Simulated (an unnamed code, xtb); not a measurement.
One start relaxed at several levels (xtb for GFN2-xTB, else the unnamed code in def2-TZVP; correlated levels with the program's default frozen cores; the unnamed code runs restricted): [BH3N]+ (intended: bonds B1–N2, B1–H3, N2–H4, N2–H5), all coordinates scaled by 0.88.

```xyz
5

B      0.0387     0.4809    -0.4972
N     -0.0246    -0.3128     0.3172
H      0.0941     1.1903    -1.2165
H     -0.7187    -0.4331     0.8835
H      0.6104    -0.9252     0.5130
```
Charge +1, spin multiplicity 1.

Bonds are judged by distance (1.2 times the sum of covalent radii, 1.32 for bridging hydrogen, 1.5 where pieces are held stiffly; atoms across a flat four-ring of two O, N, S or halogen bridges, and doubly bridged s-block atoms, are not joined).

```csv
level,first stationary point,lowering from it (kcal/mol),final structure,point group,B–N bonds (Å),B–H bonds (Å),N–H bonds (Å),lowest mode (cm⁻¹),"rough cost (core-s, shared machine)"
GFN2-xTB,minimum,0.0,same bonds,C2v,1.294,1.150,1.026,496,-
HF,minimum,0.0,same bonds,C2v,1.307,1.164,1.006,625,10
CAM-B3LYP,minimum,0.0,same bonds,C2v,1.307,1.169,1.021,578,20
MP2,minimum,0.0,same bonds,C2v,1.318,1.170,1.021,562,30
CCSD(T),minimum,0.0,same bonds,C2v,[?],[?],[?],[?],200
```

Question: Estimate the withheld CCSD(T) entries.

Answer: 
- CCSD(T), B–N bonds (Å): 1.320
- CCSD(T), B–H bonds (Å): 1.173
- CCSD(T), N–H bonds (Å): 1.022
- CCSD(T), lowest mode (cm⁻¹): 565
